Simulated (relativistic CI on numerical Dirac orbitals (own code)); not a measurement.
**Forbidden transitions in Lv25+**

Computed by Dirac-Coulomb-Breit CI, KLI orbitals optimised for each configuration, model QED (radiative potential, 1s self-energy scaled to tabulated hydrogen-like ionisation energies up to Z = 110 and extrapolated), unscaled Slater integrals (own radial code, finite nucleus).

Configurations in the expansion (outside the closed core [Xe] 4f14 5d10 6p6): 5f5 6s2, 5f7, 5f6 6s, 5f6 7s, 5f4 6s2 7s, 5f5 6s 7s, 5f3 6s2 7s2. Levels of other configurations are missing.

| λ vac (Å) | Lower | Upper | Type | A (s⁻¹) | E lower (eV) | E upper (eV) |
| --- | --- | --- | --- | --- | --- | --- |
| 821.76 | 5f5 6s2 4G°_5/2 [1] | 5f5 6s2 4P°_5/2 [12] | M1 | 1.14e+03 | 0.0000 | 15.0877 |
| 968.02 | 5f5 6s2 6H°_7/2 [2] | 5f5 6s2 4G°_7/2 [25] | M1 | 6.05e+02 | 7.9646 | 20.7727 |
| 1014.3 | 5f5 6s2 6H°_5/2 [3] | 5f5 6s2 2D°_5/2 [26] | M1 | 8.18e+03 | 8.6966 | 20.9207 |
| 1052.1 | 5f5 6s2 4F°_3/2 [4] | 5f5 6s2 2D°_5/2 [26] | M1 | 3.39e+03 | 9.1365 | 20.9207 |
| 1076.7 | 5f5 6s2 6H°_7/2 [2] | 5f5 6s2 2G°_7/2 [21] | M1 | 3.47e+03 | 7.9646 | 19.4803 |
| 1149.7 | 5f5 6s2 6H°_5/2 [3] | 5f5 6s2 2G°_7/2 [21] | M1 | 1.12e+04 | 8.6966 | 19.4803 |
| 1187.4 | 5f5 6s2 6H°_7/2 [2] | 5f5 6s2 6F°_5/2 [16] | M1 | 7.57e+03 | 7.9646 | 18.4060 |
| 1195.0 | 5f5 6s2 6H°_5/2 [3] | 5f5 6s2 4F°_3/2 [17] | M1 | 1.23e+03 | 8.6966 | 19.0714 |
| 1202.4 | 5f5 6s2 4F°_3/2 [4] | 5f5 6s2 2P°_1/2 [20] | M1 | 1.34e+04 | 9.1365 | 19.4476 |
| 1224.1 | 5f5 6s2 6H°_7/2 [2] | 5f5 6s2 6H°_9/2 [15] | M1 | 1.95e+04 | 7.9646 | 18.0932 |
| 1248.0 | 5f5 6s2 4F°_3/2 [4] | 5f5 6s2 4F°_3/2 [17] | M1 | 5.31e+03 | 9.1365 | 19.0714 |
| 1264.9 | 5f5 6s2 6H°_9/2 [7] | 5f5 6s2 4G°_7/2 [25] | M1 | 5.99e+03 | 10.9712 | 20.7727 |
| 1276.9 | 5f5 6s2 6H°_5/2 [3] | 5f5 6s2 6F°_5/2 [16] | M1 | 1.05e+04 | 8.6966 | 18.4060 |
| 1333.8 | 5f5 6s2 2L°_15/2 [6] | 5f5 6s2 4M°_17/2 [24] | M1 | 7.60e+03 | 10.9340 | 20.2298 |
| 1337.5 | 5f5 6s2 4F°_3/2 [4] | 5f5 6s2 6F°_5/2 [16] | M1 | 6.15e+03 | 9.1365 | 18.4060 |
| 1357.0 | 5f5 6s2 4G°_5/2 [1] | 5f5 6s2 4F°_3/2 [4] | M1 | 5.58e+03 | 0.0000 | 9.1365 |
| 1381.2 | 5f5 6s2 6F°_1/2 [5] | 5f5 6s2 4F°_3/2 [17] | M1 | 8.96e+03 | 10.0950 | 19.0714 |
| 1425.7 | 5f5 6s2 4G°_5/2 [1] | 5f5 6s2 6H°_5/2 [3] | M1 | 9.28e+03 | 0.0000 | 8.6966 |
| 1500.7 | 5f5 6s2 6F°_7/2 [10] | 5f5 6s2 2D°_5/2 [26] | M1 | 2.00e+03 | 12.6589 | 20.9207 |
| 1506.7 | 5f5 6s2 6H°_9/2 [7] | 5f5 6s2 6H°_11/2 [19] | M1 | 6.78e+03 | 10.9712 | 19.2003 |
| 1507.8 | 5f5 6s2 2L°_15/2 [6] | 5f5 6s2 4M°_15/2 [18] | M1 | 8.44e+03 | 10.9340 | 19.1569 |
| 1556.7 | 5f5 6s2 4G°_5/2 [1] | 5f5 6s2 6H°_7/2 [2] | M1 | 1.08e+04 | 0.0000 | 7.9646 |
| 1578.9 | 5f5 6s2 4I°_11/2 [8] | 5f5 6s2 4L°_13/2 [22] | M1 | 3.13e+03 | 11.8146 | 19.6673 |
| 1669.5 | 5f5 6s2 4L°_13/2 [9] | 5f5 6s2 4L°_13/2 [22] | M1 | 5.35e+03 | 12.2409 | 19.6673 |
| 1678.7 | 5f5 6s2 4I°_11/2 [8] | 5f5 6s2 6H°_11/2 [19] | M1 | 3.80e+03 | 11.8146 | 19.2003 |
| 1740.9 | 5f5 6s2 6H°_9/2 [7] | 5f5 6s2 6H°_9/2 [15] | M1 | 1.92e+03 | 10.9712 | 18.0932 |
| 1792.7 | 5f5 6s2 4L°_13/2 [9] | 5f5 6s2 4M°_15/2 [18] | M1 | 1.10e+03 | 12.2409 | 19.1569 |
| 1817.6 | 5f5 6s2 6F°_7/2 [10] | 5f5 6s2 2G°_7/2 [21] | M1 | 1.79e+03 | 12.6589 | 19.4803 |
| 3129.1 | 5f5 6s2 6H°_5/2 [3] | 5f5 6s2 6F°_7/2 [10] | M1 | 7.28e+02 | 8.6966 | 12.6589 |
| 4123.8 | 5f5 6s2 6H°_7/2 [2] | 5f5 6s2 6H°_9/2 [7] | M1 | 4.23e+02 | 7.9646 | 10.9712 |

Terms are leading LS components. Brackets give the number of a level in order of energy, since labels repeat. The list gives strong lines, with weight on those to low levels, among the lowest 200 of 2708 levels, so that lines to higher ones, which can be the strongest, are missing. Levels whose partners in the same complex of configurations lie outside the list can be far off, and so can their lines. Rates are taken at the computed energies, electric ones in the length gauge.

At this charge transitions that keep the count of f electrons are usually good to a few per cent. Terms inside the open d or f shell come out 10 to 20 % too wide with unscaled integrals. Levels that differ in their count of f electrons can be misplaced by several ten thousand cm⁻¹, since the correlation energy of f electrons is missing or only estimated; rates across such gaps can be off by orders of magnitude.

LS names give the leading component of a level, which can be under half, so a name can repeat, a term be missing and a line seem to break the LS rules.

Run time: the run behind this took 1.2 s on one thread (processor not recorded).
